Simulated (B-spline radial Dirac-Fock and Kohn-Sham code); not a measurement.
K-line shifts caused by a second vacancy in Md⁵⁶⁺

System: Md⁵⁶⁺, 1s2 2s2 2p6 3s2 3p6 3d10 4s2 4p6 4d9.

Method: relaxed Dirac-Fock hole states (ΔSCF) with Breit and QED corrections and a finite nucleus. Computed with a radial B-spline solver. Each two-hole energy is an average over J within one jj subconfiguration, not an observable level; in light atoms, where LS coupling holds, the j-resolved values are not observed lines, and for a K spectator the Kα1 hypersatellite is nearly forbidden. Correlation and solid-state effects are left out.

Lines without a spectator: Kα2 (K-L2) 118088.0 eV, Kα1 (K-L3) 124171.5 eV, Kβ3 (K-M2) 138575.4 eV, Kβ1 (K-M3) 140053.3 eV. Shifts in eV with one spectator hole (a dash: not computed, or left out as unreliable):

```
spectator hole      Kα2      Kα1      Kβ3      Kβ1
        K (1s)  +1672.7  +1938.1  +2213.6  +2279.8
    L2 (2p1/2)   +251.5   +383.1        –   +629.3
    L3 (2p3/2)   +117.7   +155.8   +345.7        –
    M2 (3p1/2)        –    +70.2   +114.6   +139.2
    M3 (3p3/2)   +22.18        –    +73.0    +80.3
    M4 (3d3/2)    +6.01    +5.16        –        –
```
